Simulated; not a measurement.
**A barrier at the coupled-cluster level**

Start structure (CH5FOSi, closed shell), relaxed at PBE0-D4/def2-TZVP:

Si1  (-1.215, -0.119, 0.510)
F2  (-1.320, 1.294, 1.248)
O3  (-0.186, -0.050, -0.742)
C4  (1.216, 0.076, -0.638)
H5  (1.500, 1.123, -0.499)
H6  (-0.730, -1.077, 1.533)
H7  (-2.541, -0.447, -0.045)
H8  (1.614, -0.512, 0.197)
H9  (1.662, -0.289, -1.564)
(Å)

The step: CH₅FOSi ([CH3][O][SiH2][F]) → CH₄OSi ([CH2]1[O][SiH2]1) + HF; bonds formed: Si1–C4, F2–H5; bonds broken: Si1–F2, C4–H5. Computed with an electronic-structure code (basis: def2-TZVPP and def2-QZVPP); correlated methods freeze the cores. Extrapolation: Hartree–Fock as exp(−7.88 √X), correlation as X^−2.97. Energies below are by CCSD(T) at an estimated basis limit (MP2 extrapolated from triple and quadruple zeta, plus CCSD(T) − MP2 in triple zeta).

Task: What are the electronic barrier and the energy of the step, from the start structure to the end structure? (Judge from chemistry; the value comes from the calculation.)

Result: The calculation gives: Barrier 90.01 kcal/mol; step energy 77.61 kcal/mol (uphill); reverse barrier, their difference, 12.40 kcal/mol. Barrier and step energy count from the start structure, the reverse barrier from the end structure.

The saddle point: One imaginary mode of 821i cm⁻¹.
```tsv
pair	start (Å)	saddle (Å)	end (Å)
Si1–C4	2.70	1.92	1.83
F2–H5	3.32	1.10	0.93
Si1–F2	1.60	2.07	3.23
C4–H5	1.09	1.59	2.10
```

Zero-point energy (harmonic, PBE0-D4): ZPE is 39.40 kcal/mol at the start and 35.71 kcal/mol at the saddle, so the barrier goes from 90.01 to 86.31 kcal/mol.

First-order rate constant out of the start structure at 298 K by transition-state theory, with harmonic vibrational free energies alone and no tunnelling: ΔA‡ = 87.24 kcal/mol, so k = (kB T/h) exp(−ΔA‡/kB T) ≈ 10^-51 s⁻¹ (an order of magnitude at best: rotation, the number of equivalent paths and anharmonicity are left out).

T1 diagnostic: at most 0.014.

Labels in which every atom is bracketed show which atoms are joined, not bond orders.

For scale, one of the runs: CCSD(T)/def2-TZVPP, 205 basis functions, launched by `dft run in.yaml --threads 4 --pin off --events-out ev --progress --plain --max-ram 9574MiB`. Time: 44 s of wall clock on 4 CPU threads of an Arm Neoverse V1; the host was shared. Peak host memory: 2.7 GiB.
